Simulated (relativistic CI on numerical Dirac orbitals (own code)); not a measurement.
## Line list: Electric-dipole lines, Pa XXII

These numbers are calculated, not measured: Dirac-Coulomb-Breit CI, orbitals from a KLI potential per configuration, a model potential for QED, unscaled Slater integrals (own radial code, finite nucleus).

Configuration list (outside the closed core [Kr] 4d10 4f14): 5s2.5p6.5d2, 5s2.5p6.5d.5f, 5s2.5p5.5d3, 5s2.5p6.5d.6s, 5s2.5p6.5d.5g, 5s.5p6.5d3, 5s2.5p5.5d2.5f, 5s2.5p6.5d.6p, 5s2.5p6.5f.6s, 5s2.5p6.6s.6p, 5s.5p6.5d2.5f, 5s2.5p5.5d2.5g, 5s2.5p6.5d.6d, 5s2.5p5.5d2.6s, 5s2.5p6.5d.7s, 5s2.5p6.5f.5g, 5s2.5p6.5d.6f, 5s.5p6.5d2.5g, 5s2.5p5.5d2.6p, 5s2.5p6.5d.7p, 5s2.5p6.5g.6p, 5s2.5p6.5f2, 5s2.5p5.5f3, 5s2.5p6.6s2, 5s2.5p5.5f.6s2, 5s2.5p6.5g2, 5s2.5p5.5f.5g2, 5p6.5d4, 5p5.5d5, 5p5.5d4.5f, 5s2.5p6.5f.6p, 5s2.5p5.5f2.6p, 5s2.5p6.6p2, 5s2.5p5.5f.6p2, 5s2.5p6.5g.6s, 5s2.5p5.5f.5g.6s. Double excitations out of closed p, d and f shells are left out; levels of such configurations are missing from the list, as are those of other unlisted configurations, and high levels can miss mixing partners. These lack a partner that the ground configuration has and come out too high: 5s.5p6.5d2.5f, 5s2.5p5.5d2.5g, 5s2.5p5.5d2.6s, 5s.5p6.5d2.5g, 5s2.5p5.5d2.6p.

| λ vac (Å) | Lower | Upper | A (s⁻¹) | log gf | S velocity/length |
| --- | --- | --- | --- | --- | --- |
| 72.489 | 5s2.5p6.5d2 3P_2 [4] | 5s2.5p5.5d3 3F°_3 [136] | 8.97e+11 | 0.69 | 0.72 |
| 72.763 | 5s2.5p6.5d2 1G_4 [5] | 5s2.5p5.5d3 3F°_3 [136] | 1.02e+12 | 0.75 | 0.82 |
| 72.865 | 5s2.5p6.5d2 1G_4 [5] | 5s2.5p5.5d3 3F°_4 [135] | 2.02e+12 | 1.16 | 0.74 |
| 73.508 | 5s2.5p6.5d2 3P_2 [8] | 5s2.5p5.5d3 3D°_3 [152] | 1.24e+12 | 0.85 | 0.79 |
| 73.612 | 5s2.5p6.5d2 3F_4 [7] | 5s2.5p5.5d3 3G°_5 [149] | 1.90e+12 | 1.23 | 0.77 |
| 73.623 | 5s2.5p6.5d2 3F_4 [7] | 5s2.5p5.5d3 1F°_3 [148] | 1.20e+12 | 0.83 | 0.82 |
| 73.682 | 5s2.5p6.5d2 3F_3 [3] | 5s2.5p5.5d3 3D°_2 [130] | 1.25e+12 | 0.71 | 0.83 |
| 73.713 | 5s2.5p6.5d2 3F_4 [7] | 5s2.5p5.5d3 3F°_4 [146] | 2.07e+12 | 1.18 | 0.74 |
| 75.636 | 5s2.5p6.5d2 3F_2 [1] | 5s2.5p5.5d3 3F°_2 [110] | 1.84e+12 | 0.90 | 0.78 |
| 77.719 | 5s2.5p6.5d2 3F_3 [3] | 5s2.5p5.5d3 3G°_4 [114] | 7.92e+11 | 0.81 | 0.78 |
| 78.531 | 5s2.5p6.5d2 1G_4 [5] | 5s2.5p5.5d3 1H°_5 [116] | 1.06e+12 | 1.03 | 0.79 |
| 86.607 | 5s2.5p6.5d2 3F_2 [1] | 5s2.5p6.5d.5f 3G°_3 [93] | 2.03e+12 | 1.20 | 0.83 |
| 89.203 | 5s2.5p6.5d2 1G_4 [5] | 5s2.5p6.5d.5f 1H°_5 [105] | 5.83e+11 | 0.88 | 0.92 |
| 89.485 | 5s2.5p6.5d2 3F_3 [3] | 5s2.5p6.5d.5f 3G°_4 [99] | 9.81e+11 | 1.03 | 0.86 |
| 91.143 | 5s2.5p6.5d2 3P_2 [4] | 5s2.5p6.5d.5f 3D°_3 [97] | 6.51e+11 | 0.75 | 0.86 |
| 91.399 | 5s2.5p5.5d3 3F°_3 [13] | 5s2.5p5.5d2.5f 3G_4 [295] | 8.08e+11 | 0.96 | 0.88 |
| 91.554 | 5s2.5p6.5d2 1G_4 [5] | 5s2.5p6.5d.5f 3G°_5 [98] | 6.24e+11 | 0.94 | 0.87 |
| 94.708 | 5s2.5p6.5d2 3F_4 [7] | 5s2.5p6.5d.5f 1H°_5 [105] | 4.20e+11 | 0.79 | 0.97 |
| 97.128 | 5s2.5p6.5d2 3P_2 [8] | 5s2.5p6.5d.5f 1F°_3 [103] | 7.17e+11 | 0.85 | 0.88 |
| 98.496 | 5s2.5p6.5d2 3F_4 [7] | 5s2.5p6.5d.5f 3F°_4 [95] | 7.11e+11 | 0.97 | 0.77 |

Terms are leading LS components. Brackets give the number of a level in order of energy, since labels repeat. The list gives strong lines, with weight on those to low levels, among the lowest 400 of 6605 levels, so that lines to higher ones, which can be the strongest, are missing. Levels whose partners in the same complex of configurations lie outside the list can be far off, and so can their lines. Rates are taken at the computed energies, electric ones in the length gauge. A velocity-to-length ratio far from 1 marks an uncertain rate.

At this charge energies of transitions that change n are usually good to better than 1 %, and those within a shell (Δn = 0) to a few per cent. Terms inside the open d or f shell come out 10 to 20 % too wide with unscaled integrals.

LS names give the leading component of a level, which can be under half, so a name can repeat, a term be missing and a line seem to break the LS rules.

The calculation behind this took 11 s on one thread of Arm Neoverse V1. The host was shared with other jobs, which can slow a run.
